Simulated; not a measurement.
Results of a calculation; reference values are marked as such.
Species: Mc I. Configuration: [Rn] 5f14 6d10 7s2 7p3 (a chosen configuration; the ground configuration is not known).

Code: a radial shooting solver on a logarithmic mesh with Libxc functionals. Model: scalar-relativistic Kohn-Sham, PBE, spin-polarised, spherical densities, point nucleus; open shells are filled with parallel spins first (spin-orbit coupling, left out, can overturn this in heavy ions); hard spherical wall at 4 bohr.

Energy parts (hartree):
| part | energy |
|---|---|
| total | -50657.0162 |
| kinetic | 70744.9514 |
| electron-nucleus | -138480.7817 |
| Hartree | 17801.4377 |
| exchange-correlation | -722.6236 |

Orbitals (lengths in bohr, moments of r in powers of bohr):
orbital,occ.,eigenvalue (hartree),<r^4>,<1/r>
1s up,1,-7687.652,5.028e-08,209.5
1s down,1,-7687.650,5.028e-08,209.5
2s up,1,-1588.142,5.998e-06,49.10
2s down,1,-1588.141,5.998e-06,49.10
2p up,3,-1153.860,8.055e-06,32.56
2p down,3,-1153.858,8.055e-06,32.56
3s up,1,-427.9880,0.0002169,17.17
3s down,1,-427.9870,0.0002169,17.17
3p up,3,-312.9366,0.0003487,12.76
3p down,3,-312.9356,0.0003487,12.76
3d up,5,-249.8972,0.0002848,11.41
3d down,5,-249.8963,0.0002848,11.41
4s up,1,-123.8935,0.004046,7.433
4s down,1,-123.8921,0.004046,7.433
4p up,3,-86.86509,0.007022,5.821
4p down,3,-86.86373,0.007022,5.821
4d up,5,-62.91422,0.008571,5.188
4d down,5,-62.91280,0.008571,5.188
4f up,7,-41.19029,0.007652,4.817
4f down,7,-41.18894,0.007652,4.817
5s up,1,-32.98007,0.05733,3.516
5s down,1,-32.97748,0.05732,3.516
5p up,3,-20.61950,0.1106,2.795
5p down,3,-20.61719,0.1106,2.795
5d up,5,-11.80507,0.1862,2.392
5d down,5,-11.80214,0.1862,2.392
5f up,7,-3.80623,0.4040,1.971
5f down,7,-3.80216,0.4036,1.971
6s up,1,-6.29901,0.9250,1.622
6s down,1,-6.29226,0.9253,1.622
6p up,3,-2.86353,2.454,1.226
6p down,3,-2.85788,2.427,1.226
6d up,5,-0.53542,9.749,0.8669
6d down,5,-0.51299,9.065,0.8799
6f up,0,0.82243,43.38,0.4935
6f down,0,0.90103,42.34,0.5028
7s up,1,-0.47081,24.45,0.6393
7s down,1,-0.40985,23.38,0.6528
7p up,3,0.18179,44.57,0.5177
7p down,0,0.26911,44.29,0.5213
7d up,0,0.89283,59.53,0.5315
7d down,0,0.97129,60.51,0.5208

The highest occupied level is 7p up at 4.947 eV. The density falls to 0.001 e/bohr^3 at r = 3.71 bohr. Spin moment in Bohr magnetons: 3.

Cost: the calculation behind this took 0.38 s (wall time) on one thread (processor not recorded).
